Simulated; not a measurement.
The lutetium ion Lu+, 70 electrons, occupied as [Xe] 4f14 6s1 5d1 (not the ground configuration). All-electron calculation, Dirac Kohn-Sham, PBE, spin-unpolarised, spherical densities, point nucleus; open shells fill j = l - 1/2 first. Program: a radial shooting solver on a logarithmic mesh with Libxc functionals.

Normalised radial functions P(r) = r R(r) (large component), r in bohr:

```
   r/bohr * 6s1/2 (the largest magnitude, 0.6, reaches the edge; | marks zero)
 0.001131                             |*
 0.001814                             |*
 0.002885                             | *
 0.004625                             | *
 0.007415                             | *
  0.01189                             | *
  0.01891                             |*
  0.03031                           * |
  0.04859                         *   |
   0.0779                           * |
   0.1239                             |   *
   0.1986                             |   *
   0.3185                      *      |
   0.5105                          *  |
    0.812                             |           *
    1.302                             |   *
    2.087        *                    |
    3.346  *                          |
    5.321                 *           |
    8.531                           * |
    13.68                             *
```

6s1/2: eigenvalue -10.164 eV, 5 radial nodes at r = 0.0231, 0.0921, 0.239, 0.553, 1.41 bohr, <r> = 3.36 bohr, 90 % of the charge inside 4.91 bohr.

The run behind this took 0.32 s on one thread (processor not recorded).
